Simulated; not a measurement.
Consider the redistribution: `F[SiH2][SiH2]S` + `O=C=[N][SnH3]` → `S[SiH2][SnH3]` + `O=C=N[SiH2]F`.

Gas-phase electronic energies from the program, PBE0-D4/def2-TZVP geometries. CCSD(T)/CBS is the MP2 limit (def2-TZVPP, def2-QZVPP) plus CCSD(T) − MP2 in def2-TZVPP, frozen cores. Functionals use def2-TZVPP. HSE06 is defined as in plane-wave codes. def2 core potentials past Kr. For Sn outer-core shells are correlated without core-valence functions, which leaves a few kJ/mol of doubt a bond. Each species was taken in one conformer, which may not be the lowest.

Task: Is it downhill or uphill in electronic energy at CCSD(T)/CBS, and by how much? (Estimate.)

Result: the program gave: Downhill: ΔE = -90.1 kJ/mol.

Task: What do these levels give: revPBE-D4, BLYP-D4, HSE06-D4, B2PLYP, CCSD/def2-TZVPP, MP2/CBS(def2)? (Best estimate.)

Result: The calculation gave: revPBE-D4 -81.9, BLYP-D4 -87.2, HSE06-D4 -89.9, B2PLYP -91.2, CCSD/def2-TZVPP -88.9, MP2/CBS(def2) -96.8 kJ/mol.

Largest T1 diagnostic among the species: 0.016.

From BLYP to BHLYP (50 % exact exchange), in def2-TZVPP and without D4, ΔE moves by −6.0 kJ/mol. Leaving LDA and LC-ωPBE aside and taking each functional with its dispersion term where it has one, the values, not all of them listed here, spread over 13.3 kJ/mol, from r2SCAN0-D4 to revPBE-D4. LDA lies −11.7 kJ/mol from PBE without D4.

Wall-clock times of runs on species here (7 to 9 atoms): HSE06-D4/def2-TZVPP single point, 2.8 s on 2 threads; PBE0-D4/def2-TZVP vibrational analysis (4 runs), 49 s to 2.8 min each on 2 to 4 threads. They ran on Arm Neoverse V1 or Arm Neoverse V2 (where recorded). Some hosts were shared, so the times are rough. The program was a development build.
